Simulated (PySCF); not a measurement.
C5H8O3 (SMILES C=CC(=O)OCCO), singlet, at a GFN2-xTB geometry; TPSS/3-21G (PySCF).

This input is right and runs as meant.

PySCF was given this input:
```python
from pyscf import gto, scf, dft

mol = gto.Mole()
mol.atom = '''
    C     3.349093    0.566438    0.206271
    C     2.217083    0.679022   -0.472998
    C     1.010640   -0.077338   -0.076871
    O     0.932988   -0.838832    0.853015
    O    -0.009613    0.191101   -0.912124
    C    -1.242865   -0.466816   -0.657837
    C    -2.033662    0.239522    0.454295
    O    -3.334463   -0.267079    0.580440
    H     4.239904    1.106795   -0.063864
    H     3.402220   -0.084902    1.063671
    H     2.105608    1.314430   -1.338198
    H    -1.793683   -0.429088   -1.602321
    H    -1.057923   -1.508203   -0.374787
    H    -1.546659    0.066297    1.416189
    H    -2.043913    1.320578    0.250352
    H    -3.818588   -0.112397   -0.238860
'''
mol.basis = '3-21g'
mol.charge = 0
mol.spin = 0
mol.verbose = 4
mol.build()

mf = dft.RKS(mol)
mf.xc = 'tpss'
mf.kernel()
```

It converges to -418.72036 Eh.

Edit:
```diff
 mol.atom = '''
-    C     3.349093    0.566438    0.206271
-    C     2.217083    0.679022   -0.472998
-    C     1.010640   -0.077338   -0.076871
-    O     0.932988   -0.838832    0.853015
-    O    -0.009613    0.191101   -0.912124
-    C    -1.242865   -0.466816   -0.657837
-    C    -2.033662    0.239522    0.454295
-    O    -3.334463   -0.267079    0.580440
-    H     4.239904    1.106795   -0.063864
-    H     3.402220   -0.084902    1.063671
-    H     2.105608    1.314430   -1.338198
-    H    -1.793683   -0.429088   -1.602321
-    H    -1.057923   -1.508203   -0.374787
-    H    -1.546659    0.066297    1.416189
-    H    -2.043913    1.320578    0.250352
-    H    -3.818588   -0.112397   -0.238860
+C     3.34909298    0.56643792    0.20627091
+C     2.21708328    0.67902214   -0.47299770
+C     1.01064038   -0.07733769   -0.07687092
+O     0.93298789   -0.83883177    0.85301494
+O    -0.00961259    0.19110087
+C    -1.24286505   -0.46681644   -0.65783660
+C    -2.03366227    0.23952227    0.45429510
+O    -3.33446312   -0.26707915    0.58044038
+H     4.23990360    1.10679499   -0.06386435
+H     3.40222010   -0.08490155    1.06367143
+H     2.10560844    1.31443041   -1.33819778
+H    -1.79368270   -0.42908754   -1.60232093
+H    -1.05792275   -1.50820318   -0.37478674
+H    -1.54665864    0.06629711    1.41618894
+H    -2.04391301    1.32057770    0.25035222
+H    -3.81858835   -0.11239662   -0.23885974
 '''
```

### Question
What does the program do after this edit?

### Answer
The z coordinate of atom 5 was lost. The program stops before any SCF cycle: `ValueError: Coordinates error in O    -0.00961259    0.19110087`.

Edit:
```diff
 mol.atom = '''
-    C     3.349093    0.566438    0.206271
-    C     2.217083    0.679022   -0.472998
-    C     1.010640   -0.077338   -0.076871
-    O     0.932988   -0.838832    0.853015
-    O    -0.009613    0.191101   -0.912124
-    C    -1.242865   -0.466816   -0.657837
-    C    -2.033662    0.239522    0.454295
-    O    -3.334463   -0.267079    0.580440
-    H     4.239904    1.106795   -0.063864
-    H     3.402220   -0.084902    1.063671
-    H     2.105608    1.314430   -1.338198
-    H    -1.793683   -0.429088   -1.602321
-    H    -1.057923   -1.508203   -0.374787
-    H    -1.546659    0.066297    1.416189
-    H    -2.043913    1.320578    0.250352
-    H    -3.818588   -0.112397   -0.238860
+C     6.32886850    1.07041254    0.38979553
+C     4.18968019    1.28316588   -0.89383611
+C     1.90983353   -0.14614705   -0.14526499
+O     1.76309159   -1.58516231    1.61196462
+O    -0.01816516    0.36112831   -1.72366415
+C    -2.34867455   -0.88215522   -1.24313101
+C    -3.84306472    0.45263149    0.85849332
+O    -6.30122207   -0.50470645    1.09687335
+H     8.01225660    2.09153941   -0.12068613
+H     6.42926420   -0.16044068    2.01004769
+H     3.97902328    2.48391348   -2.52882730
+H    -3.38956906   -0.81085793   -3.02794772
+H    -1.99918426   -2.85009095   -0.70824429
+H    -2.92276124    0.12528338    2.67620924
+H    -3.86243581    2.49553018    0.47309713
+H    -7.21608616   -0.21239883   -0.45137949
 '''
```

### Question
Predict the outcome of the edited job.

### Answer
Coordinates in bohr were typed where the program reads ångström. The run doesn't converge: `SCF not converged.`.

Edit:
```diff
 mol.spin = 0
+mol.max_memory = 4
 mol.build()
```

### Question
What does the program do after this edit?

### Answer
max_memory was typed in GB, but PySCF reads MB. The program accepts it and gives the same energy as the correct input, -418.72036 Eh, so here the slip does no harm.

Edit:
```diff
 mol.atom = '''
-    C     3.349093    0.566438    0.206271
-    C     2.217083    0.679022   -0.472998
-    C     1.010640   -0.077338   -0.076871
-    O     0.932988   -0.838832    0.853015
-    O    -0.009613    0.191101   -0.912124
-    C    -1.242865   -0.466816   -0.657837
-    C    -2.033662    0.239522    0.454295
-    O    -3.334463   -0.267079    0.580440
-    H     4.239904    1.106795   -0.063864
-    H     3.402220   -0.084902    1.063671
-    H     2.105608    1.314430   -1.338198
-    H    -1.793683   -0.429088   -1.602321
-    H    -1.057923   -1.508203   -0.374787
-    H    -1.546659    0.066297    1.416189
-    H    -2.043913    1.320578    0.250352
-    H    -3.818588   -0.112397   -0.238860
+C     3.34909298    0.56643792    0.20627091
+C     2.21708328    0.67902214   -0.47299770
+C     1.01064038   -0.07733769   -0.07687092
+O     0.93298789   -0.83883177    0.85301494
+0    -0.00961259    0.19110087   -0.91212379
+C    -1.24286505   -0.46681644   -0.65783660
+C    -2.03366227    0.23952227    0.45429510
+O    -3.33446312   -0.26707915    0.58044038
+H     4.23990360    1.10679499   -0.06386435
+H     3.40222010   -0.08490155    1.06367143
+H     2.10560844    1.31443041   -1.33819778
+H    -1.79368270   -0.42908754   -1.60232093
+H    -1.05792275   -1.50820318   -0.37478674
+H    -1.54665864    0.06629711    1.41618894
+H    -2.04391301    1.32057770    0.25035222
+H    -3.81858835   -0.11239662   -0.23885974
 '''
```

### Question
What happens when this is run?

### Answer
The element symbol of atom 5 was typed as 0. The program stops before any SCF cycle: `pyscf.lib.exceptions.BasisNotFoundError: Basis set not found for X in 3-21g`.
